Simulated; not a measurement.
System: C$_{5}$H$_{7}$N, charge 0, singlet. C5H7N (2-methyl-1H-pyrrole, SMILES Cc1ccc[nH]1).
B3LYP-D3(BJ)/def2-TZVP minimum from the program:
```
C
N 1 1.3739
H 2 1.0042 1 124.68
C 2 1.3743 3 124.95 1 -180.00
C 4 1.3716 2 107.48 3 180.00
C 1 1.3759 2 106.86 3 -180.00
H 4 1.0761 5 131.19 6 -180.00
H 5 1.0771 4 125.81 7 0.00
H 6 1.0777 1 125.21 2 180.00
C 1 1.4892 2 121.99 3 0.00
H 10 1.0890 1 109.79 2 -180.00
H 10 1.0942 11 107.64 1 -122.16
H 10 1.0942 11 107.64 12 -115.68
```
Charge 0, spin multiplicity 1.

Property: enthalpy of formation at 298 K (by atomisation, with harmonic B3LYP-D3(BJ) thermal terms and the atoms' measured values of the G2/97 table; no spin-orbit terms), in kcal/mol. Radicals and triplets start from unrestricted determinants; spin-orbit coupling is neglected. CBS(X,Y): correlation extrapolated as X^-3, Hartree-Fock from the larger set. The functionals are non-relativistic, so their misses hold any scalar relativity. Double hybrids freeze cores in their MP2 part. 'core' is core correlation in cc-pwCVTZ, 'X2C' scalar relativity in cc-pVTZ-DK, both at CCSD(T).

Measured: 17.7 kcal/mol, 74.0 kJ/mol (CRC Handbook, as tabulated in the package chemicals); atomic spin-orbit terms, which the calculations lack, would raise the computed values.

**Question.** How far off this value is PBE/def2-TZVPD, in which direction, and which of these levels come nearer: r2SCAN/def2-TZVPD, B3LYP/def2-TZVPD, PBE0/def2-TZVPD, wB97M-V/def2-TZVPD, B2PLYP/def2-TZVPD, CCSD(T)/CBS(cc-pVTZ,cc-pVQZ) + core + X2C?

**Answer.** PBE gives -24.3 kcal/mol, 42.0 kcal/mol below it. Errors of the others: r2SCAN/def2-TZVPD -3.8; B3LYP/def2-TZVPD 7.1; PBE0/def2-TZVPD -14.8; wB97M-V/def2-TZVPD -4.1; B2PLYP/def2-TZVPD 13.1; CCSD(T)/CBS(cc-pVTZ,cc-pVQZ) + core + X2C -0.9 kcal/mol. Nearer than PBE: r2SCAN/def2-TZVPD, B3LYP/def2-TZVPD, PBE0/def2-TZVPD, wB97M-V/def2-TZVPD, B2PLYP/def2-TZVPD, CCSD(T)/CBS(cc-pVTZ,cc-pVQZ) + core + X2C.
